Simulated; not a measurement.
Relaxation path of S4Si2 (start arrangement: ladder, atoms in the order Si-Si-S-S-S-S). Calculation: PBE0-D3(BJ)/def2-TZVP, restricted.

```xyz
6

Si    -1.0533    -2.1067     0.0000
Si     1.0533    -2.1067     0.0000
S      1.0533     0.0000     0.0000
S     -1.0533     0.0000     0.0000
S     -1.0533     2.1067     0.0000
S      1.0533     2.1067     0.0000
```
Charge 0, spin multiplicity 1.

Energy above the end point at the optimiser's evaluations (trial steps that it rejected included):

```csv
evaluation,kcal/mol
1,62.60
2,17.31
3,6.74
4,1.21
5,3.09
6,0.39
7,0.01
8,0.00
9,0.00
```

Distances along the way (Å):

| evaluation | S4–S5 | S3–S6 |
|---|---|---|
| 1 | 2.11 | 2.11 |
| 2 | 2.30 | 2.30 |
| 4 | 2.71 | 2.71 |
| 5 | 2.72 | 2.72 |
| 7 | 2.87 | 2.87 |
| 9 | 2.89 | 2.89 |

Outcome: it ends as a unit of S2Si2 + S2 held by two long contacts, S4···S5 and S3···S6, of 2.89 Å each; saddle of order 2, 76i, 50i cm⁻¹ (C2v). The multiplicity was held at 1; other spin states were not compared, and one may lie lower. The symmetry of the start probably held the run here.
